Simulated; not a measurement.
A set of 12 reactions (redistribution), with CCSD(T)/CBS values in kJ/mol:

```
                                                                                                                               reaction     ΔE
                                                                        `CC[CH2][AlH][F]` + `CS[SiH2]S` → `C[S][AlH][F]` + `CCC[SiH2]S`  -51.2
                                                                `BC[SiH](O)F` + `C[SiH](F)N[SiH3]` → `O[SiH](F)N[SiH3]` + `BC[SiH](C)F`   -2.4
                                         `N=C([SiH3])BO` + `[SiH3][Al]([SiH3])[SiH3]` → `O[BH][Al]([SiH3])[SiH3]` + `N=C([SiH3])[SiH3]`   66.5
                                                                     `F[SiH2][BH][SnH3]` + `BC[SiH2]S` → `BCB[SiH2]F` + `S[SiH2][SnH3]`  -28.6
                                                                        `[SbH2][I]` + `N[SiH2][SiH2]Cl` → `N[SiH2][SbH2]` + `Cl[SiH2]I`  -28.7
                                                  `B[SiH2][SiH2]O` + `F[SiH2]O[SiH2][SiH3]` → `B[SiH2][SiH2][SiH3]` + `O[SiH2]O[SiH2]F`  -50.9
                                                                            `CC(C)(C)O[Si]Cl` + `O[SiH]` → `[SiH]Cl` + `CC(C)(C)O[Si]O`    4.4
                                                                        `[SiH3]/C=C/Cl` + `CBS[SiH2]C` → `C[SiH2]S[SiH3]` + `CB/C=C/Cl`    5.7
                                                          `F[Si](Cl)(Cl)[O][GeH3]` + `CS[SiH3]` → `CS[Si](F)(Cl)Cl` + `[SiH3][O][GeH3]`   28.0
`CB(O)[SeH]` + `[OH][Al-]1([OH])[O]C(C(F)(F)F)=CC(C(F)(F)F)=[O+]1` → `C[B-]1(O)OC(C(F)(F)F)=CC(C(F)(F)F)=[O+]1` + `[OH][Al]([OH])[SeH]`   93.4
                                                          `[CH3][AlH][SiH2]CF` + `OC(F)[SiH3]` → `[CH3][AlH][SiH3]` + `OC(F)([SiH3])CF`   11.7
                                                       `[SH][Zr]([Cl])([Cl])[Cl]` + `OBC(F)S` → `[SH][Zr]([SH])([Cl])[Cl]` + `OBC(F)Cl`   78.9
```

Program: an electronic-structure code. Geometries: PBE0-D4/def2-TZVP. ΔE: electronic, gas phase. CCSD(T)/CBS adds triple-zeta CCSD(T) − MP2 to the extrapolated MP2 energy (def2 sets, frozen cores). This one scheme is used for every species. Double bonds are as drawn, so ΔE can hold a change between cis and trans. Functionals use def2-TZVPP. B3LYP here is the variant with VWN-RPA as its local correlation; programs differ in this. def2 core potentials past Kr. For Ge, I, Sb, Se, Sn, Zr outer-core shells are correlated without core-valence functions, which leaves a few kJ/mol of doubt a bond. Scalar relativity is left out up to krypton. One conformer a species, not always the lowest. Close contacts that the SMILES don't draw, and that count in the energies: F···Al 2.06 Å in `[CH3][AlH][SiH2]CF`.

(1) Give the mean, mean absolute and largest difference (level minus CCSD(T)/CBS, kJ/mol) for: PBE0-D4, ωB97X-V, ωB97M-V, B2PLYP, PBE, r2SCAN, B3LYP, HF/def2-TZVPP, MP2/def2-TZVPP, SCS-MP2/def2-TZVPP, CCSD/def2-TZVPP, HF/def2-QZVPP, MP2/def2-QZVPP, CCSD/CBS(def2). (Best estimate.)

The largest T1 diagnostic in the set is 0.017, for `[SH][Zr]([SH])([Cl])[Cl]` (customary mark 0.02).

CCSD(T)/CBS is a level of theory with its own doubt, and the functionals carry their triple-zeta basis error, so these figures describe this set and don't rank the functionals.

## Answers

(1) The program gave:
| level | mean | mean absolute | largest |
| --- | --- | --- | --- |
| PBE0-D4 | -0.3 | 2.7 | -8.1 |
| ωB97X-V | 0.6 | 1.9 | 5.0 |
| ωB97M-V | 0.2 | 1.8 | 4.0 |
| B2PLYP | 0.7 | 1.6 | 4.7 |
| PBE | 0.0 | 3.6 | -10.9 |
| r2SCAN | 0.4 | 1.8 | -5.8 |
| B3LYP | 1.6 | 3.4 | 10.7 |
| HF/def2-TZVPP | 1.7 | 7.1 | 20.1 |
| MP2/def2-TZVPP | -1.7 | 2.6 | -11.8 |
| SCS-MP2/def2-TZVPP | -0.6 | 1.5 | -4.7 |
| CCSD/def2-TZVPP | 0.1 | 1.7 | -4.8 |
| HF/def2-QZVPP | 2.1 | 7.4 | 22.5 |
| MP2/def2-QZVPP | -1.4 | 2.2 | -10.1 |
| CCSD/CBS(def2) | 0.4 | 1.4 | 4.3 |

Wall times of runs on species here (3 to 21 atoms): PBE0-D4/def2-TZVPP single point (48 runs), 0.3 to 13 s each on 2 to 11 threads, plus one NVIDIA H100 GPU for 6 of the runs; B97M-V/def2-TZVPP single point (39 runs), 1.1 to 18 s each on 2 to 11 threads, plus one NVIDIA H100 GPU for 5 of the runs; wB97M-V/def2-TZVPP single point (48 runs), 1.2 to 23 s each on 2 to 11 threads, plus one NVIDIA H100 GPU for 6 of the runs; MP2/def2-QZVPP single point (44 runs), 4.8 to 41 s each on 2 to 11 threads, plus one NVIDIA H100 GPU for 5 of the runs; PBE0-D4/def2-TZVP relaxation (48 runs), 2.1 s to 4 min each on 2 to 11 threads, plus one NVIDIA H100 GPU for 6 of the runs; PBE0-D4/def2-TZVP vibrational analysis (36 runs), 6 s to 4.5 min each on 2 to 4 threads, plus one NVIDIA H100 GPU for 2 of the runs. They ran on various AMD EPYC, Arm Neoverse and Intel Xeon processors (where recorded). Some hosts and some GPUs were shared with other jobs. The program was a development build.
